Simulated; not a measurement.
Consider the ligand exchange at the Si–C bond: `C[SiH](Cl)CN` + `BN` → `BN[SiH](C)Cl` + CH₃NH₂.

Isolated molecules relaxed with PBE0-D4/def2-TZVP; ΔE leaves out vibrations. CCSD(T)/CBS is the MP2 limit (def2-TZVPP, def2-QZVPP) plus CCSD(T) − MP2 in def2-TZVPP, frozen cores. This one scheme is used for every species. Functionals use def2-TZVPP. B3LYP here is the variant with VWN-RPA as its local correlation; programs differ in this. Each species was taken in one conformer, which may not be the lowest.

`C[SiH](Cl)CN`:

Cartesian coordinates in Å:
```
C 0.606 -1.983 -0.293
Si 0.284 -0.200 -0.713
Cl -1.332 -0.106 -2.012
C -0.173 0.805 0.800
N -0.525 2.169 0.435
H 0.836 -2.556 -1.193
H 1.459 -2.063 0.388
H -0.264 -2.434 0.188
H 1.431 0.406 -1.431
H -0.943 0.257 1.368
H 0.724 0.823 1.433
H -0.805 2.706 1.245
H -1.299 2.176 -0.216
```

`BN`:

```xyz
6

B     0.226    0.599   -0.237
N    -0.232   -0.616    0.244
H     1.369    0.902   -0.054
H    -0.533    1.314   -0.825
H    -1.179   -0.934    0.126
H     0.350   -1.265    0.746
```

`BN[SiH](C)Cl`:

Cartesian coordinates in Å:
```
B -0.663 0.355 -1.799
N 0.497 -0.165 -1.213
Si 0.838 -0.383 0.476
C -0.617 0.045 1.530
Cl 2.434 0.823 0.986
H -1.569 0.703 -1.099
H -0.736 0.438 -2.991
H 1.237 -0.439 -1.847
H 1.317 -1.768 0.692
H -0.910 1.087 1.393
H -0.356 -0.105 2.581
H -1.472 -0.591 1.290
```

CH₃NH₂:

Z-matrix (Å, degrees):
```
C
N 1 1.453
H 1 1.092 2 109.4
H 1 1.100 2 115.4 3 -121.6
H 1 1.092 2 109.4 3 116.8
H 2 1.012 1 110.6 3 62.6
H 2 1.012 1 110.6 3 -179.3
```

```tsv
level	ΔE (kcal/mol)	difference from CCSD(T)/CBS
PBE-D4	-11.4	2.6
r2SCAN-D4	-13.2	0.8
B3LYP-D4	-13.5	0.5
ωB97X-V	-13.2	0.8
PBE	-11.4	2.6
r2SCAN	-13.3	0.7
SCS-MP2/def2-TZVPP	-14.7	-0.7
CCSD/def2-TZVPP	-14.3	-0.3
HF/CBS(def2)	-16.8	-2.8
CCSD/CBS(def2)	-14.3	-0.3
CCSD(T)/CBS	-14.0	0
```

Largest T1 diagnostic among the species: 0.012.

From PBE to PBE0 (25 % exact exchange), in def2-TZVPP and without D4, ΔE moves by −1.0 kcal/mol. In def2-TZVPP, CCSD(T) changes the Hartree–Fock value by +2.5 kcal/mol (the triples alone add +0.3 kcal/mol) and MP2 changes it by +2.3 kcal/mol.

CCSD(T)/CBS has its own doubt, a few kJ/mol and more with outer-core shells, so smaller differences from it don't rank the levels.

Wall times of runs on species here (6 to 13 atoms): PBE-D4/def2-TZVPP single point (4 runs), 0.7 to 3.2 s each on 2 to 4 threads; B3LYP-D4/def2-TZVPP single point (4 runs), 0.8 to 6.5 s each on 2 to 4 threads; wB97X-V/def2-TZVPP single point (4 runs), 1.8 to 10 s each on 2 to 4 threads; PBE0-D4/def2-TZVP relaxation (4 runs), 3.3 to 63 s each on 2 to 4 threads; CCSD(T)/def2-QZVPP single point, 18 s on 2 threads; CCSD(T)/def2-TZVPP single point (4 runs), 2.1 s to 3.6 min each on 2 to 4 threads. They ran on Arm Neoverse V1 or Arm Neoverse V2 (where recorded). Some hosts were shared, so the times are rough. The program was a development build.
